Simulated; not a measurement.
Gas-phase electronic energies from the program, PBE0-D4/def2-TZVP geometries. CBS: MP2 limit from def2 TZ/QZ plus the TZ coupled-cluster correction, frozen cores. DFT in def2-TZVPP. B3LYP here is the variant with VWN-RPA as its local correlation; programs differ in this. For As outer-core shells are correlated without core-valence functions, which leaves a few kJ/mol of doubt a bond. Scalar relativity is left out up to krypton. One conformer a species, not always the lowest.

Reaction (ligand exchange at a B–C bond): `BC[SiH2]CC` + `OC[AsH2]` → `B[AsH]CO` + `CC[SiH2]C`

Problem. Is it downhill or uphill in electronic energy at CCSD(T)/CBS, and by how much? (An estimate is asked.)

Solution. Computed: Downhill: ΔE = -6.0 kJ/mol.

Problem. What do these levels give: PBE-D4, r2SCAN-D4, B3LYP, HF/def2-TZVPP, SCS-MP2/def2-TZVPP, MP2/def2-QZVPP? (Estimate.)

Solution. The calculation gave: PBE-D4 -2.0, r2SCAN-D4 -2.7, B3LYP -3.2, HF/def2-TZVPP -6.8, SCS-MP2/def2-TZVPP -5.6, MP2/def2-QZVPP -7.0 kJ/mol.

Largest T1 diagnostic among the species: 0.013.

Wall times of runs on species here (8 to 16 atoms): PBE-D4/def2-TZVPP single point (4 runs), 1.8 to 4.3 s each; PBE0-D4/def2-TZVP vibrational analysis (3 runs), 98 s to 1.9 min each. They ran on 2 to 4 threads of Arm Neoverse V1 or Intel Xeon Platinum 8488C (where recorded). Some hosts were shared with other jobs. The program was a development build.
